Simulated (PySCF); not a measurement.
NICS in rings of unrelated molecules.

NICS is the negative of the GIAO shielding at a point without a nucleus: at the ring centre (0) and 1 Å above and below it (1); zz is the component along the ring normal. Level: GIAO PBE0/pcSseg-1 (PySCF, non-relativistic, gas phase) on the GFN2-xTB geometries, one conformer each. Atom numbers follow the mapped SMILES.

Task: Order these rings by mean NICS(1)zz, lowest (most negative) first (ppm).
A. ring C5–C6–C7–S8–C9 in `[F:1]/[C:2]([SiH3:3])=[P:4]\[c:5]1[cH:6][cH:7][s:8][cH:9]1`
B. ring C2–C3–P5 in `[CH3:1][C:2]1=[C:3]([F:4])[P@@:5]1([CH3:6])=[O:7]`
C. ring C6–C7–C9 in `[CH2:1]=[C:2]([CH3:3])[C@@H:4]([CH3:5])[C@H:6]1[C@H:7]([F:8])[C@@H:9]1[F:10]`
D. ring C3–C4–N5–Si6–C7 in `[CH2:1]=[CH:2][C@@H:3]1[CH2:4][NH:5][SiH2:6][CH2:7]1`
E. ring C2–C3–P4–C8–C9 in `[CH3:1][C:2]1=[CH:3][P@@:4](=[S:5])([CH2:6][SiH3:7])[CH2:8][CH2:9]1`
F. ring C1–N2–N3–N4–C5 in `[cH:1]1[n:2][n:3][n-:4][c:5]1[CH:6]1[CH2:7][CH2:8]1` (charge -1)
G. ring C2–C3–C4–C5–C6 in `[F:1][C+:2]1[CH2:3][CH2:4][CH:5]=[C:6]1[O:7][CH:8]([F:9])[F:10]` (charge +1)

Result: F (-35.5), A (-27.8), C (-15.4), G (-8.2), B (-6.9), D (-3.1), E (-1.9).

| SMILES | ring | NICS(0) | NICS(1) | NICS(1)zz | HOMA | rms pucker (Å) | ring atoms with four or more neighbours |
| --- | --- | --- | --- | --- | --- | --- | --- |
| c1nn[n-]c1C1CC1 | 5-membered ring with 3 N; formal bonds all aromatic | -11.8 | -13.9 | -35.5 | 0.99 | 0.00 | 0 |
| F/C([SiH3])=P\c1ccsc1 | 5-membered ring with S; formal bonds all aromatic | -12.5 | -11.3 | -27.8 | 0.78 | 0.00 | 0 |
| C=C(C)[C@@H](C)[C@H]1[C@H](F)[C@@H]1F | 3-membered carbocycle; formal bonds all single | -32.8 | -7.5 | -15.4 | – | 0.00 | 3 |
| F[C+]1CCC=C1OC(F)F | 5-membered carbocycle; formal bonds 1 double, 4 single | -3.3 | -5.4 | -8.2 | – | 0.00 | 2 |
| CC1=C(F)[P@@]1(C)=O | 3-membered ring with P; formal bonds 1 double, 2 single | -20.2 | -6.9 | -6.9 | – | 0.00 | 1 |
| C=C[C@@H]1CN[SiH2]C1 | 5-membered ring with N and Si; formal bonds all single | -6.5 | -3.3 | -3.1 | – | 0.17 | 4 |
| CC1=C[P@@](=S)(C[SiH3])CC1 | 5-membered ring with P; formal bonds 1 double, 4 single | -2.8 | -3.4 | -1.9 | – | 0.10 | 3 |

NICS(0) gives another order. The isotropic NICS(1) gives another order. HOMA uses Krygowski's 1993 parameters; it is left out where a ring has a four-coordinate atom, a triple bond, no multiple bond or a kind of bond without parameters. NICS(1) and NICS(1)zz are means over the two faces.

Run times: 7 timed runs behind this (PBE0/pcSseg-1 NMR shielding; inputs of 13 to 22 atoms) took 23 s to 1.8 min of wall time each (median 57 s), on one thread of various AMD EPYC, Arm Neoverse and Intel Xeon processors (where recorded). Some hosts were shared, so the times are rough.
